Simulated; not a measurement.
Molecule: trans-1,3,3,3-tetrafluoropropene, C3H2F4 (charge 0, singlet). SMILES: FC(/C=C/F)(F)F
Structure (B3LYP-D3(BJ)/def2-TZVP minimum search):
```xyz
9

F      2.8496    -0.0447     0.0189
C      1.5647    -0.4097    -0.0039
C      0.5962     0.4864     0.0224
C     -0.8388     0.0938    -0.0026
F     -1.4739     0.6229    -1.0706
F     -1.4896     0.5425     1.0925
F     -1.0159    -1.2415    -0.0535
H      1.4325    -1.4819    -0.0448
H      0.8035     1.5466     0.0633
```
Charge 0, spin multiplicity 1.

PBE beside other levels, property by property. Correlated levels leave the core frozen unless marked. UHF or UKS for open shells. Spin-orbit coupling is left out. No relativistic terms. Basis-set limits of correlation are two-point, X^-3; Hartree-Fock from the larger set. The bracket is a focal-point correction in the basis named. Atomisation energies are electronic, to ground-state atoms; the column to compare with has the core term from cc-pwCVTZ added, other frozen-core levels have none. Vertical energies are electronic, to the SCF solution reached for that spin. The coupled-cluster column is a level with limits of its own: (a) RI-MP2/CBS(aug-cc-pVTZ,aug-cc-pVQZ)+[CCSD(T)-MP2]/aug-cc-pVTZ; (b) CCSD(T)/CBS(aug-cc-pVTZ,aug-cc-pVQZ).

```
property                                        PBE/def2-TZVPD  B3LYP-D3(BJ)/def2-TZVPD (unnamed code + dftd3)  PBE0/def2-TZVPD  CCSD(T)/aug-cc-pVDZ  coupled cluster
----------------------------------------------  -----------------------  ----------------------------------------  ------------------------  ----------------------------  ---------------
vertical triplet-singlet gap (eV)                                  4.50                                      4.50                      4.38                          4.73         4.75 (a)
atomisation energy (kcal/mol)                                     951.7                                     906.3                     916.6                         845.2        915.0 (b)
vertical ionisation energy to the doublet (eV)                    10.90                                     11.15                     11.10                         11.25        11.48 (a)
```

As the rows show:
- vertical triplet-singlet gap: PBE lies 0.25 eV below coupled cluster.
- atomisation energy: PBE lies 36.7 kcal/mol above coupled cluster.
- vertical ionisation energy to the doublet: PBE lies 0.58 eV below coupled cluster.
